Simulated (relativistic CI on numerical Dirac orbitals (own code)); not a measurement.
# Mt⁹²⁺: computed level list

Calculated at this level of theory: Dirac-Coulomb-Breit CI, separate exchange-only KLI orbitals for each configuration, model QED (radiative potential, 1s self-energy scaled to tabulated hydrogen-like ionisation energies), unscaled Slater integrals (own radial code, finite nucleus).

Configurations in the expansion (outside the closed core [Ne]): 3s2 3p5, 3s2 3p4 3d, 3s 3p6, 3s 3p5 3d, 3s 3p4 3d2, 3p6 3d, 3s2 3p4 4s, 3s2 3p3 3d 4p, 3s2 3p4 4p, 3s 3p4 3d 4s, 3s2 3p4 4d, 3p6 4s, 3s2 3p4 4f, 3s2 3p3 3d 4s, 3s2 3p2 3d2 4s, 3s 3p3 3d2 4s, 3s2 3p2 3d 4s2, 3s2 3p2 3d 4s 4p, 3s2 3p2 3d 4s 4d. Double excitations out of closed p, d and f shells are left out; levels of such configurations are missing from the list, as are those of other unlisted configurations, and high levels can miss mixing partners.

The lowest level is 3s2 3p5 2P°_3/2, with 100 % of that term; Hund's rules for 3s2 3p5 give 2P° with J = 3/2, in agreement.

| No. | Configuration | Term | J | E (10³ cm⁻¹) | % | Next component (%) | jj configuration (%) |
| --- | --- | --- | --- | --- | --- | --- | --- |
| 1 | 3s2 3p5 | 2P° | 3/2 | 0.0 | 100 |  | 3p3/2^3 (100) |
| 2 | 3s2 3p4 3d | 2D | 3/2 | 3130.3 | 34 | 33 4D | 3p3/2^2 3d3/2 (100) |
| 3 | 3s2 3p4 3d | 4D | 5/2 | 3221.6 | 31 | 29 2F | 3p3/2^2 3d3/2 (100) |
| 4 | 3s2 3p4 3d | 2F | 7/2 | 3230.0 | 38 | 30 2G | 3p3/2^2 3d3/2 (100) |
| 5 | 3s2 3p4 3d | 4P | 1/2 | 3234.9 | 53 | 24 2P | 3p3/2^2 3d3/2 (100) |
| 6 | 3s2 3p4 3d | 2D | 3/2 | 3528.8 | 66 | 18 4F | 3p3/2^2 3d3/2 (100) |
| 7 | 3s2 3p4 3d | 2F | 7/2 | 6933.1 | 49 | 41 4D | 3p3/2^2 3d5/2 (100) |
| 8 | 3s2 3p4 3d | 4F | 9/2 | 6950.4 | 67 | 33 2G | 3p3/2^2 3d5/2 (100) |
| 9 | 3s2 3p4 3d | 2P | 1/2 | 7093.1 | 64 | 21 2S | 3p3/2^2 3d5/2 (100) |
| 10 | 3s2 3p4 3d | 2D | 5/2 | 7355.7 | 56 | 22 4P | 3p3/2^2 3d5/2 (100) |
| 11 | 3s2 3p4 3d | 2P | 3/2 | 7454.2 | 45 | 33 2D | 3p3/2^2 3d5/2 (100) |
| 12 | 3s2 3p4 3d | 2D | 5/2 | 7512.4 | 66 | 19 4D | 3p3/2^2 3d5/2 (100) |
| 13 | 3s2 3p5 | 2P° | 1/2 | 20348.7 | 100 |  | 3p1/2 3p3/2^4 (100) |
| 14 | 3s 3p6 | 2S | 1/2 | 23148.8 | 51 | 20 3s2 3p4 3d 4D | 3s (51) |
| 15 | 3s2 3p4 3d | 4D | 1/2 | 23353.9 | 61 | 19 3s 3p6 2S | 3p1/2 3p3/2^3 3d3/2 (80) |
| 16 | 3s2 3p4 3d | 4F | 3/2 | 23444.5 | 37 | 29 4D | 3p1/2 3p3/2^3 3d3/2 (99) |
| 17 | 3s2 3p4 3d | 2G | 7/2 | 23518.2 | 60 | 25 2F | 3p1/2 3p3/2^3 3d3/2 (100) |
| 18 | 3s2 3p4 3d | 4F | 5/2 | 23519.5 | 51 | 37 2F | 3p1/2 3p3/2^3 3d3/2 (100) |
| 19 | 3s2 3p4 3d | 2D | 5/2 | 23991.6 | 40 | 32 2F | 3p1/2 3p3/2^3 3d3/2 (100) |
| 20 | 3s2 3p4 3d | 2D | 3/2 | 24051.0 | 34 | 33 2P | 3p1/2 3p3/2^3 3d3/2 (99) |
| 21 | 3s2 3p4 3d | 2P | 1/2 | 24248.3 | 31 | 28 3s 3p6 2S | 3p1/2 3p3/2^3 3d3/2 (72) |
| 22 | 3s 3p5 3d | 4P° | 1/2 | 26379.6 | 86 | 10 4D° | 3s 3p3/2^3 3d3/2 (100) |
| 23 | 3s 3p5 3d | 4P° | 3/2 | 26527.1 | 44 | 41 4D° | 3s 3p3/2^3 3d3/2 (100) |
| 24 | 3s 3p5 3d | 2F° | 7/2 | 26596.7 | 50 | 43 4F° | 3s 3p3/2^3 3d3/2 (100) |
| 25 | 3s 3p5 3d | 4D° | 5/2 | 26596.9 | 39 | 28 4F° | 3s 3p3/2^3 3d3/2 (100) |
| 26 | 3s 3p5 3d | 2P° | 1/2 | 27042.7 | 70 | 29 4D° | 3s 3p3/2^3 3d3/2 (100) |
| 27 | 3s 3p5 3d | 2F° | 5/2 | 27049.7 | 63 | 17 2D° | 3s 3p3/2^3 3d3/2 (100) |
| 28 | 3s 3p5 3d | 2D° | 3/2 | 27106.1 | 57 | 15 4F° | 3s 3p3/2^3 3d3/2 (100) |
| 29 | 3s2 3p4 3d | 4D | 7/2 | 27172.3 | 47 | 37 4F | 3p1/2 3p3/2^3 3d5/2 (100) |
| 30 | 3s2 3p4 3d | 2P | 3/2 | 27297.4 | 50 | 21 4P | 3p1/2 3p3/2^3 3d5/2 (100) |
| 31 | 3s2 3p4 3d | 2G | 9/2 | 27323.5 | 67 | 33 4F | 3p1/2 3p3/2^3 3d5/2 (100) |
| 32 | 3s2 3p4 3d | 2F | 5/2 | 27348.9 | 45 | 19 2D | 3p1/2 3p3/2^3 3d5/2 (100) |
| 33 | 3s2 3p4 3d | 2D | 5/2 | 27429.2 | 48 | 36 4P | 3p1/2 3p3/2^3 3d5/2 (100) |
| 34 | 3s2 3p4 3d | 2F | 7/2 | 27527.5 | 73 | 16 4F | 3p1/2 3p3/2^3 3d5/2 (100) |
| 35 | 3s2 3p4 3d | 2D | 3/2 | 27869.5 | 61 | 21 2P | 3p1/2 3p3/2^3 3d5/2 (99) |
| 36 | 3s2 3p4 3d | 2P | 1/2 | 27930.6 | 58 | 37 2S | 3p1/2 3p3/2^3 3d5/2 (98) |
| 37 | 3s 3p4 3d2 | 6D | 1/2 | 29437.6 | 42 | 34 4P | 3s 3p3/2^2 3d3/2^2 (100) |
| 38 | 3s 3p4 3d2 | 6D | 3/2 | 29537.5 | 29 | 21 4D | 3s 3p3/2^2 3d3/2^2 (99) |
| 39 | 3s 3p4 3d2 | 4F | 5/2 | 29578.3 | 20 | 18 6F | 3s 3p3/2^2 3d3/2^2 (99) |
| 40 | 3s 3p4 3d2 | 4F | 7/2 | 29587.8 | 21 | 17 4G | 3s 3p3/2^2 3d3/2^2 (100) |
| 41 | 3s 3p4 3d2 | 2G | 9/2 | 29688.1 | 23 | 23 4F | 3s 3p3/2^2 3d3/2^2 (99) |
| 42 | 3s 3p4 3d2 | 4P | 5/2 | 29929.0 | 31 | 19 2D | 3s 3p3/2^2 3d3/2^2 (99) |
| 43 | 3s 3p4 3d2 | 4F | 3/2 | 30040.6 | 57 | 22 2D | 3s 3p3/2^2 3d3/2^2 (99) |
| 44 | 3s 3p4 3d2 | 4D | 1/2 | 30188.8 | 46 | 31 2P | 3s 3p3/2^2 3d3/2^2 (99) |
| 45 | 3s 3p5 3d | 4F° | 9/2 | 30192.0 | 100 |  | 3s 3p3/2^3 3d5/2 (100) |

Energies count from the lowest computed level; ° marks odd parity. Filled j subshells are mostly left out of the jj labels.

The mean weight of the leading LS term, summed over parents, in these 45 levels is 53 %, and that of the leading jj configuration (from the same eigenvectors) 98 %, so jj coupling describes them better and the LS labels are nominal.

At this charge energies of transitions that change n are usually good to better than 1 %, and those within a shell (Δn = 0) to a few per cent.

LS names give the leading component of a level, which can be under half, so a name can repeat, a term be missing and a line seem to break the LS rules.

Cost: the calculation behind this took 1.4 s on one thread of Arm Neoverse V2. The host was shared, so the time is rough.
